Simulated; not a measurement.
Reactions of C3H9NO, SMILES `CC(O)CN`.

Computed with an electronic-structure code on PBE0-D4/def2-TZVP structures; ΔE is electronic, products minus reactants. CCSD(T)/CBS is the MP2 limit (def2-TZVPP, def2-QZVPP) plus CCSD(T) − MP2 in def2-TZVPP, frozen cores. This one scheme is used for every species, atoms too. For atomizations the MP2-based limit and the directly extrapolated one differ by several kJ/mol either way, and by 10 to 25 for some Ge, Se and Sn compounds, so smaller differences from it don't rank the levels. Functionals use def2-TZVPP. No spin–orbit coupling; open shells (•) take unrestricted orbitals. Spin–orbit coupling would lower the free atoms: a little for C, O. For Se, Ti outer-core shells are correlated without core-valence functions, so the limit isn't a true one: a few kJ/mol of doubt a bond, and 10 to 20 or more in all where bonds break to atoms. Scalar relativity is left out up to krypton. One conformer a species, not always the lowest.

```tsv
reaction	PBE0-D4 (kJ/mol)	MP2/CBS(def2) (kJ/mol)	PBE-D4 (kJ/mol)
`CC(O)CN` → `CCC(N)O`	-10	-10	-9
`CC(O)CN` → 3 C• + 9 H• + N• + O•	5363	5411	5461
`CC(O)CN` → `CC(N)CO`	7	7	7
`CC(O)CN` + `[OH][AlH2]` → `CC(O)[O][AlH2]` + CH₃NH₂	32	43	31
`CC(O)CN` + H₂ → `NCCO` + CH₄	-44	-39	-41
`CC(O)CN` + NH₃ → `CC(N)CN` + H₂O	5	-2	7
`CC(O)CN` → `CCOCN`	32	40	30
`CC(O)CN` + H–F → `CC(O)CF` + NH₃	14	24	11
`CC(O)CN` + H₂O → `NCC(O)O` + CH₄	-5	7	-7
`CC(O)CN` + `[OH][Ti]([F])([Cl])[SeH]` → `C[O][Ti]([F])([Cl])[SeH]` + `NCCO`	57	59	55
```

(1) Give the CCSD(T)/CBS values in the same order. (Estimate.)

Largest T1 diagnostic: 0.023, for `[OH][Ti]([F])([Cl])[SeH]`.

Answers

(1) Computed: -10, 5347, 7, 37, -43, 1, 36, 16, 3, 57 kJ/mol.

Wall-clock times of runs on species here (2 to 15 atoms): PBE-D4/def2-TZVPP single point (18 runs), 0.1 to 7.5 s each on 2 to 4 threads, plus one NVIDIA H100 GPU for one of the runs; PBE0-D4/def2-TZVP vibrational analysis (15 runs), 0.15 s to 4.9 min each on 2 to 4 threads. They ran on various AMD EPYC, Arm Neoverse and Intel Xeon processors (where recorded). Some hosts and some GPUs were shared, so the times are rough. The program was a development build.
